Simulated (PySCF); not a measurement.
Bonds: Cu1-O2, Cu1-N8, Cu1-C17, O2-C3, C3-C4, C3-C5, C5-C6, C6-C7, C6-N8, C17-O18. C4 carries H9, H10, H11; C5 carries H12; C7 carries H13, H14, H15; N8 carries H16.

Level of theory: B3LYP/pcSseg-1 (pcSseg-2 on Cu) with gauge-including orbitals, PBE0-D3(BJ)/def2-SVP geometry, in PySCF 2.14.0 with density-fitted response routines (relativity neglected, single conformer, gas phase, equivalent nuclei averaged).

Shifts are taken against calculated references (same method and geometry level): TMS for 13C, 1H; H2O for 17O; 15N against NH3.

```csv
atoms,nucleus,count,δ (ppm)
C4,13C,1,29.3
C5,13C,1,98.8
H12,1H,1,4.83
N8,15N,1,?
O18,17O,1,399.3
H13/H14/H15,1H,3,?
C7,13C,1,?
C17,13C,1,188.3
C3,13C,1,192.7
H16,1H,1,6.23
C6,13C,1,174.9
O2,17O,1,372.9
H9/H10/H11,1H,3,?
```

Problem. Complete the table.

Solution. 
- C7: 28.1 ppm, carbon bonded to C, 3 H
- H9/H10/H11: 1.94 ppm, hydrogen on a carbon bonded to C
- H13/H14/H15: 1.81 ppm, hydrogen on a carbon bonded to C
- N8: 199.2 ppm, nitrogen bonded to C, Cu, H

The OH or NH signal is concentration- and solvent-dependent in practice; the value given is the gas-phase one. Shifts are as computed, not scaled to solution data. Of 1313 compounds with measured shifts, 239 miss one by over three times the rms of a fit or turn the order of signals round; such compounds aren't used in these exercises. Unscaled 17O shifts of doubly bonded oxygen tend to come out too high, by tens of ppm or more. Experimental scales use liquid or dissolved standards, which lie at an offset from isolated NH3 (liquid NH3: subtract about 20 ppm) and H2O (liquid H2O: subtract about 36 ppm). Unscaled 15N shifts of sp2 nitrogen come out 20 to 40 ppm too high even then.

The B3LYP/pcSseg-1 Cu:pcSseg-2 NMR shielding run behind this (18 atoms in its input) took 93 s (wall time) on 2 threads of Intel Xeon Platinum 8175M, with a peak memory of 2.2 GiB. The host was shared, so the time is rough.
